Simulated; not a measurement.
Reactions of C2H6Cl2Si, SMILES `CC[SiH](Cl)Cl`.

Calculated with an electronic-structure code (gas phase, PBE0-D4/def2-TZVP geometries, no zero-point term in ΔE). CBS: MP2 limit from def2 TZ/QZ plus the TZ coupled-cluster correction, frozen cores. This one scheme is used for every species. Functionals use def2-TZVPP. For Ge outer-core shells are correlated without core-valence functions, which leaves a few kJ/mol of doubt a bond. Scalar relativity is left out up to krypton. One conformer a species, not always the lowest.

```json
{"reaction": "`CC[SiH](Cl)Cl` + `N[SiH](O)O` → `O[SiH](O)N[SiH](Cl)Cl` + `CC`", "CCSD(T)/CBS(def2) (eV)": "-0.73"}
{"reaction": "`CC[SiH](Cl)Cl` + `CCO` → `CCOCC` + `Cl[SiH2]Cl`", "CCSD(T)/CBS(def2) (eV)": "0.82"}
{"reaction": "`CC[SiH](Cl)Cl` + `C=C` → `C=C[SiH](Cl)Cl` + `CC`", "CCSD(T)/CBS(def2) (eV)": "-0.05"}
{"reaction": "`CC[SiH](Cl)Cl` + `CCC(C)(C)C` → `CCC(C)(C)CC` + `C[SiH](Cl)Cl`", "CCSD(T)/CBS(def2) (eV)": "-0.07"}
{"reaction": "`CC[SiH](Cl)Cl` + `O[SiH2]CS` → `C[SiH](O)CS` + `C[SiH](Cl)Cl`", "CCSD(T)/CBS(def2) (eV)": "?"}
{"reaction": "`CC[SiH](Cl)Cl` + CH₃SH → `CS[SiH](Cl)Cl` + `CC`", "CCSD(T)/CBS(def2) (eV)": "?"}
{"reaction": "`CC[SiH](Cl)Cl` + `BN` → `BNCC` + `Cl[SiH2]Cl`", "CCSD(T)/CBS(def2) (eV)": "?"}
{"reaction": "`CC[SiH](Cl)Cl` + `[CH3][GeH3]` → `Cl[SiH](Cl)C[CH2][GeH3]` + CH₄", "CCSD(T)/CBS(def2) (eV)": "0.01"}
{"reaction": "`CC[SiH](Cl)Cl` + `C[SiH3]` → `[SiH3]C[SiH](Cl)Cl` + `CC`", "CCSD(T)/CBS(def2) (eV)": "-0.11"}
```

(1) Fill in the missing values. (An estimate is asked.)

Largest T1 diagnostic: 0.012, for `BN`.

Results:

(1) Computed: `CC[SiH](Cl)Cl` + `O[SiH2]CS` → `C[SiH](O)CS` + `C[SiH](Cl)Cl`: -0.60 eV; `CC[SiH](Cl)Cl` + CH₃SH → `CS[SiH](Cl)Cl` + `CC`: -0.63 eV; `CC[SiH](Cl)Cl` + `BN` → `BNCC` + `Cl[SiH2]Cl`: +0.73 eV.

Wall times of runs on species here (5 to 23 atoms): PBE0-D4/def2-TZVPP single point (23 runs), 0.25 to 13 s each on 2 to 4 threads, plus one NVIDIA H100 GPU for 4 of the runs; PBE0-D4/def2-TZVP vibrational analysis (18 runs), 1.7 s to 8.4 min each on 2 to 4 threads, plus one NVIDIA H100 GPU for one of the runs. They ran on various AMD EPYC, Arm Neoverse and Intel Xeon processors (where recorded). Some hosts and some GPUs were shared, so the times are rough. The program was a development build.
